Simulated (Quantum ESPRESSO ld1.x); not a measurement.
Input (ld1.x (Quantum ESPRESSO 7.5)):

```
 &input
    zed=94.0,
    iswitch=1,
    rel=2,
    dft='RXC-VWN',
    config='[Ar] 3d6 4s0 4p0',
    rel_dist='energy',
    lsmall=.true.,
    prefix='ld1',
    max_out_wfc=37,
    file_charge='ld1.rho',
 /
```

Command: `OMP_NUM_THREADS=1 ld1.x < ld1.in > ld1.out`

Output (excerpt):

```
     Program LD1 v.7.5 starts

     --------------------------- All-electron run ----------------------------

     dirac relativistic calculation

     atomic number is 94.00
     dft =RXC-VWN   lsd =0 sic =0 latt =0  beta=0.20 tr2=1.0E-14
     Exchange-correlation= RXC-VWN
                           (   3   2   0   0   0   0   0)
     mesh =2145 r(mesh) = 100.35413 a.u. xmin = -8.00 dx = 0.00800
     1 Ry =  13.60569312 eV, c = 137.03599908

     n l j   nl                  e(Ry)          e(Ha)          e(eV)
     Spin orbit split results
     1 0 0.5 1S 1( 2.00)     -9290.0192     -4645.0096   -126397.1509
     2 0 0.5 2S 1( 2.00)     -2055.0629     -1027.5315    -27960.5552
     2 1 0.5 2P 1( 2.00)     -1999.0443      -999.5221    -27198.3829
     2 1 1.5 2P 1( 4.00)     -1687.7599      -843.8799    -22963.1428
     3 0 0.5 3S 1( 2.00)      -771.1511      -385.5756    -10492.0457
     3 1 0.5 3P 1( 2.00)      -748.0709      -374.0354    -10178.0226
     3 1 1.5 3P 1( 4.00)      -669.2448      -334.6224     -9105.5390
     3 2 1.5 3D 1( 4.00)      -636.8181      -318.4091     -8664.3520
     3 2 2.5 3D 1( 2.00)      -620.2948      -310.1474     -8439.5403
     4 0 0.5 4S 1( 0.00)      -395.1265      -197.5633     -5375.9700
     4 1 0.5 4P 1( 0.00)      -385.0784      -192.5392     -5239.2585
     4 1 1.5 4P 1( 0.00)      -355.5375      -177.7687     -4837.3335
     Averaged results
     1 0     1S 1( 2.00)     -9290.0192     -4645.0096   -126397.1509
     2 0     2S 1( 2.00)     -2055.0629     -1027.5315    -27960.5552
     2 1     2P 1( 6.00)     -1791.5213      -895.7607    -24374.8895
     3 0     3S 1( 2.00)      -771.1511      -385.5756    -10492.0457
     3 1     3P 1( 6.00)      -695.5201      -347.7601     -9463.0335
     3 2     3D 1( 6.00)      -626.9041      -313.4521     -8529.4650
     4 0     4S 1( 0.00)      -395.1265      -197.5633     -5375.9700
     4 1     4P 1( 0.00)      -365.3844      -182.6922     -4971.3085

     final scf error:  3.3E-15 reached in  22 iterations

     Etot =  -48909.347982 Ry,  -24454.673991 Ha, -665445.579488 eV

     Ekin =   62480.708843 Ry,   31240.354421 Ha,  850093.350618 eV
     Encl = -117015.339075 Ry,  -58507.669537 Ha,-1592074.794135 eV
     Eh   =    6055.456362 Ry,    3027.728181 Ha,   82388.680984 eV
     Exc  =    -430.174112 Ry,    -215.087056 Ha,   -5852.816956 eV
```

Run on one thread of a shared host, so times are rough (Intel(R) Xeon(R) Processor @ 2.60GHz): 0.61 s of CPU time, 1.1 s wall, 22 iterations on 2145 mesh points.
